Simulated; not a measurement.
Fm4+, configuration [Rn] 5f10 (the NIST ground configuration). Method: Dirac Kohn-Sham, BLYP, spin-unpolarised, spherical densities, finite nucleus; open shells are shared between the two j in proportion to 2j + 1; Fermi nuclear charge, rms radius 5.89 fm (estimated from 0.836 A^(1/3) + 0.57 fm); computed with a radial shooting solver on a logarithmic mesh with Libxc functionals.

Normalised radial functions P(r) = r R(r) (large component), r in bohr:

| r | 5f5/2 |
|---|---|
| 0.001949 | 0.0000 |
| 0.002642 | 0.0000 |
| 0.00358 | 0.0000 |
| 0.004852 | 0.0000 |
| 0.006576 | 0.0001 |
| 0.008912 | 0.0002 |
| 0.01208 | 0.0006 |
| 0.01637 | 0.0016 |
| 0.02201 | 0.0042 |
| 0.02983 | 0.0113 |
| 0.04042 | 0.0285 |
| 0.05479 | 0.0674 |
| 0.07425 | 0.1451 |
| 0.1006 | 0.2759 |
| 0.1364 | 0.4443 |
| 0.1848 | 0.5681 |
| 0.2485 | 0.5065 |
| 0.3368 | 0.1492 |
| 0.4564 | -0.4256 |
| 0.6186 | -0.9262 |
| 0.8383 | -1.0778 |
| 1.136 | -0.8854 |
| 1.54 | -0.5542 |
| 2.087 | -0.2648 |
| 2.806 | -0.0943 |
| 3.803 | -0.0209 |
| 5.153 | -0.0024 |
| 6.984 | -0.0001 |

5f5/2: eigenvalue -52.126 eV, 1 radial node at r = 0.367 bohr, <r> = 1.01 bohr, 90 % of the charge inside 1.59 bohr.

Run time: the run behind this needed 0.22 s on one thread (processor not recorded).
